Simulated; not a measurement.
U XXXVIII, configuration [Kr] 4d10 4f9 (the NIST ground configuration). Calculated with a radial shooting solver on a logarithmic mesh with Libxc functionals: Dirac Kohn-Sham, PBE, spin-unpolarised, spherical densities, finite nucleus; open shells fill j = l - 1/2 first; Fermi nuclear charge, rms radius 5.8571 fm.

Normalised radial functions P(r) = r R(r) (large component), r in bohr:

```
   r/bohr * 4p1/2, o 4d5/2 (the largest magnitude, 2.11, reaches the edge; | marks zero, & curves that meet)
0.0006217                             &
0.0007065                             o*
 0.000803                             o*
0.0009127                             o*
 0.001037                             o*
 0.001179                             o*
  0.00134                             o*
 0.001535                             o*
 0.001745                             o*
 0.001983                             o*
 0.002254                             o *
 0.002562                             o *
 0.002911                             o *
 0.003309                             o *
 0.003761                             o  *
 0.004274                             o  *
 0.004858                             o  *
 0.005521                             o   *
 0.006275                             o   *
 0.007132                             o    *
 0.008106                             o     *
 0.009213                             o     *
  0.01047                             o      *
    0.012                             o       *
  0.01363                             |o       *
   0.0155                             |o        *
  0.01761                             |o        *
  0.02002                             | o        *
  0.02275                             | o        *
  0.02586                             |  o       *
  0.02939                             |   o      *
   0.0334                             |    o    *
  0.03796                             |     o *
  0.04315                             |     * o
  0.04904                             | *      o
  0.05574                            *|          o
  0.06335                       *     |            o
    0.072                   *         |             o
  0.08183                *            |              o
  0.09375             *               |              o
   0.1066             *               |             o
   0.1211               *             |           o
   0.1376                   *         |       o
   0.1564                          *  |  o
   0.1778                         o   |    *
   0.2021                   o         |             *
   0.2297            o                |                    *
    0.261       o                     |                        *
   0.2967     o                       |                          *
   0.3372    o                        |                        *
   0.3832      o                      |                     *
   0.4356          o                  |               *
    0.495              o              |          *
   0.5626                   o         |      *
   0.6395                       o     |  *
   0.7326                          o  |*
   0.8327                            o|*
   0.9464                            o*
    1.076                             &
    1.222                             &
    1.389                             &
    1.579                             &
    1.795                             &
```

4p1/2: eigenvalue -2464.6 eV, 2 radial nodes at r = 0.0532, 0.164 bohr, <r> = 0.309 bohr, 90 % of the charge inside 0.446 bohr. 4d5/2: eigenvalue -1917.6 eV, 1 radial node at r = 0.165 bohr, <r> = 0.342 bohr, 90 % of the charge inside 0.501 bohr.

Time and hardware: the calculation behind this took 0.15 s of wall time on one thread (processor not recorded).
